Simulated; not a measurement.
Results of a calculation; reference values are marked as such.
W34+, configuration [Kr] 4d4. Code: a radial shooting solver on a logarithmic mesh with Libxc functionals. Model: scalar-relativistic Kohn-Sham, PBE, spin-polarised, spherical densities, finite nucleus; open shells are filled with parallel spins first (spin-orbit coupling, left out, can overturn this in heavy ions); Fermi nuclear charge, rms radius 5.3658 fm.

Normalised radial functions P(r) = r R(r), r in bohr:

```
   r/bohr * 3d down (the largest magnitude, 2.34, reaches the edge; | marks zero)
0.0007654 *
 0.001097 *
 0.001585 *
 0.002272 *
 0.003256 *
 0.004705 *
 0.006744 *
 0.009666 *
  0.01397 |*
  0.02002 |  *
  0.02869 |     *
  0.04146 |            *
  0.05942 |                        *
  0.08517 |                                        *
   0.1231 |                                                      *
   0.1764 |                                                      *
   0.2528 |                                    *
   0.3653 |              *
   0.5236 |  *
   0.7504 *
    1.084 *
```

3d down: eigenvalue -3163.4 eV, 0 radial nodes, <r> = 0.180 bohr, 90 % of the charge inside 0.278 bohr.

Run time: the calculation behind this needed 0.15 s on one thread (processor not recorded).
